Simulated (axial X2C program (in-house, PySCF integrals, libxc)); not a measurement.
**Potential curves of FrB⁺, with spin–orbit coupling**

All values were computed with an in-house relativistic program for diatomic molecules. Two-component (2c) means X2C with spin–orbit coupling and atomic mean-field two-electron Coulomb and Gaunt terms. Basis: Fr dyall-cv3z [16s18p12d6f1g], B dyall-v3z [7s6p2d1f] (cores contracted in-house); Gaussian nuclei, density fitting, unrestricted open shells. Masses: Fr 223.020 u, B 11.009 u.

State: Ω = 1/2 (⟨Sz⟩ = 0.50, ⟨Lz⟩ = 0.00 at BLYP). Energies in cm⁻¹ from the fragments at the same level (Fr+ + B). Fits are polynomials in 1 − R0/R over 0.85 to 1.23 times the lowest point R0.

| R (Å) | BLYP | PBE0 |
| --- | --- | --- |
| 3.3077 | -873 | -1377 |
| 3.4598 | -1407 | -1825 |
| 3.5739 | -1649 | -2006 |
| 3.6879 | -1793 | -2093 |
| 3.8020 | -1864 | -2113 |
| 3.9351 | -1883 | -2077 |
| 4.0681 | -1853 | -1998 |
| 4.2392 | -1769 | -1861 |
| 4.4483 | -1629 | -1670 |
| 4.7525 | -1399 | -1389 |

The state is one determinant whose occupation by symmetry is held fixed; it was picked as the lowest of a PBE0 search that is not exhaustive. Dissociation energies refer to the lowest single-determinant-based atoms at the same level and basis. Density functionals use the spin component along the axis (collinear). The 2c atoms are single determinants rather than J levels; their spin–orbit lowering is only partly caught, and De is too large by that part. This holds for BLYP, PBE0. PBE0 can misorder states that lie within some tenths of an eV, so this need not be the ground state of the molecule. The nearest other 2c determinant of the search, Ω = 3/2, lies 0.34 eV up at the distance of the search. Without a current term, density functionals place determinants with orbital angular momentum somewhat too high.

(1) What are Re, ωe and De at the BLYP level?

(2) Fit the PBE0 curve near its minimum: give the equilibrium distance, the harmonic wavenumber and the well depth.

Answers

(1) At BLYP, 2c: Re = 3.912 Å, ωe ≈ 97 cm⁻¹, De = 0.23 eV to Fr+ + B; Be follows as 0.105 cm⁻¹.

(2) At PBE0, 2c: Re = 3.786 Å, ωe ≈ 111 cm⁻¹, De = 0.26 eV to Fr+ + B; Be follows as 0.112 cm⁻¹.

Of two timed runs behind this (inputs of 2 atoms), the shorter needed 5.8 s of wall time and the longer 20 s, on one thread (processor not recorded).
